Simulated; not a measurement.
Computed with B3LYP-D3(BJ)/def2-TZVP. No frequencies were computed at this level; a stability line speaks of the orbitals, not of the geometry.

Input:
```yaml
crystal:
  periodic: [false, false, false]
  atoms:
    - { symbol: B, position_ang: [-0.042872, 0.002757, 0.243496] }
    - { symbol: N, position_ang: [1.249559, -0.080556, 0.034512] }
    - { symbol: H, position_ang: [-0.679985, -0.994974, 0.272083] }
    - { symbol: H, position_ang: [-0.526698, 1.072774, 0.39573] }
basis:
  gaussian: { orbitals: def2-tzvp }
hamiltonian:
  xc: b3lyp
  dispersion: d3bj
relax:
  max_steps: 150
magnetization:
  spin_polarized: true
  initial_magnetization: 2
```

Output:

```
Functional definition: B3LYP
412 factors; their error is unknown
mean field evaluation 1: about -2193.7365 eV, gradient 2.0e1 eV
mean field evaluation 2: about -2193.6264 eV, gradient 2.1e1 eV
mean field evaluation 4: about -2195.7747 eV, gradient 9.7e-1 eV
mean field evaluation 8: about -2195.7799 eV, gradient 1.3e-1 eV
mean field evaluation 16: about -2195.7800 eV, gradient 1.7e-5 eV
mean field -2195.77996008 eV, -80.6934251800 hartree, gradient 2.7e-5 eV, S^2 2.005501; 2 other end points of the search recorded, 0 dependent functions left out
reference -2195.78015038 eV, -80.6934321734 hartree; 8, 6 occupied and 66, 68 virtual orbitals, 412 factors
relax step   1: F+E_penalty+E_count = -2195.83898646 eV  Δ(F+E_penalty+E_count) = +0.000e0 eV  max|allowed force component| = 5.925e0 eV/Å  Δτ_max = 0.0000 Å  (58 SCF iters, accepted)
these checks for a lower state are left out or cut short: starts, cluster_reference, orbital_swaps, neighbouring_geometries, increment
412 factors; their error is unknown
mean field evaluation 32: about -2196.0889 eV, gradient 2.7e-5 eV
mean field -2196.08892505 eV, -80.7047794329 hartree, gradient 2.7e-5 eV, S^2 2.005415; 0 other end points of the search recorded, 0 dependent functions left out
reference -2196.08911558 eV, -80.7047864349 hartree; 8, 6 occupied and 66, 68 virtual orbitals, 412 factors
relax step   2: F+E_penalty+E_count = -2196.14765730 eV  Δ(F+E_penalty+E_count) = -3.087e-1 eV  max|allowed force component| = 2.020e0 eV/Å  Δτ_max = 0.0713 Å  (37 SCF iters, accepted)
these checks for a lower state are left out or cut short: starts, cluster_reference, orbital_swaps, neighbouring_geometries, increment
412 factors; their error is unknown
mean field -2196.14244351 eV, -80.7067462003 hartree, gradient 1.1e-5 eV, S^2 2.005328; 0 other end points of the search recorded, 0 dependent functions left out
reference -2196.14263434 eV, -80.7067532131 hartree; 8, 6 occupied and 66, 68 virtual orbitals, 412 factors
relax step   3: F+E_penalty+E_count = -2196.20100246 eV  Δ(F+E_penalty+E_count) = -5.335e-2 eV  max|allowed force component| = 5.592e-1 eV/Å  Δτ_max = 0.0348 Å  (38 SCF iters, accepted)
these checks for a lower state are left out or cut short: starts, cluster_reference, orbital_swaps, neighbouring_geometries, increment
412 factors; their error is unknown
mean field -2196.14560058 eV, -80.7068622202 hartree, gradient 9.7e-6 eV, S^2 2.005279; 0 other end points of the search recorded, 0 dependent functions left out
reference -2196.14579155 eV, -80.7068692382 hartree; 8, 6 occupied and 66, 68 virtual orbitals, 412 factors
relax step   4: F+E_penalty+E_count = -2196.20411767 eV  Δ(F+E_penalty+E_count) = -3.115e-3 eV  max|allowed force component| = 1.408e-1 eV/Å  Δτ_max = 0.0153 Å  (39 SCF iters, accepted)
these checks for a lower state are left out or cut short: starts, cluster_reference, orbital_swaps, neighbouring_geometries, increment
412 factors; their error is unknown
mean field -2196.14664386 eV, -80.7069005603 hartree, gradient 9.1e-6 eV, S^2 2.005269; 0 other end points of the search recorded, 0 dependent functions left out
reference -2196.14683485 eV, -80.7069075788 hartree; 8, 6 occupied and 66, 68 virtual orbitals, 412 factors
relax step   5: F+E_penalty+E_count = -2196.20515674 eV  Δ(F+E_penalty+E_count) = -1.039e-3 eV  max|allowed force component| = 3.998e-2 eV/Å  Δτ_max = 0.0104 Å  (40 SCF iters, accepted)
these checks for a lower state are left out or cut short: starts, cluster_reference, orbital_swaps, neighbouring_geometries, increment
412 factors; their error is unknown
mean field -2196.14673141 eV, -80.7069037778 hartree, gradient 1.6e-5 eV, S^2 2.005255; 0 other end points of the search recorded, 0 dependent functions left out
reference -2196.14692242 eV, -80.7069107969 hartree; 8, 6 occupied and 66, 68 virtual orbitals, 412 factors
relax step   6: F+E_penalty+E_count = -2196.20525258 eV  Δ(F+E_penalty+E_count) = -9.584e-5 eV  max|allowed force component| = 1.373e-3 eV/Å  Δτ_max = 0.0025 Å  (32 SCF iters, accepted)
412 factors; their error is unknown
mean field evaluation 64: about -2196.1492 eV, gradient 1.3e-1 eV
mean field -2196.14673141 eV, -80.7069037778 hartree, gradient 2.0e-5 eV, S^2 2.005255; 3 other end points of the search recorded, 0 dependent functions left out
reference -2196.14692242 eV, -80.7069107969 hartree; 8, 6 occupied and 66, 68 virtual orbitals, 412 factors
Total energy: -2196.20544359 eV, -80.7090614103 hartree
Atom 0 at    -0.066470     0.004286     0.247189 Å, force     0.001373    -0.000105     0.000050 eV/Å
Atom 1 at     1.359507    -0.087626     0.016434 Å, force     0.000777    -0.000045    -0.000205 eV/Å
Atom 2 at    -0.723342    -0.994659     0.279128 Å, force    -0.001007     0.000991     0.000132 eV/Å
Atom 3 at    -0.569691     1.078000     0.403069 Å, force    -0.001143    -0.000841     0.000022 eV/Å
Dipole moment:    -0.279453     0.018013     0.045206 e Å
```

Cost: around 7 core-seconds (rough).
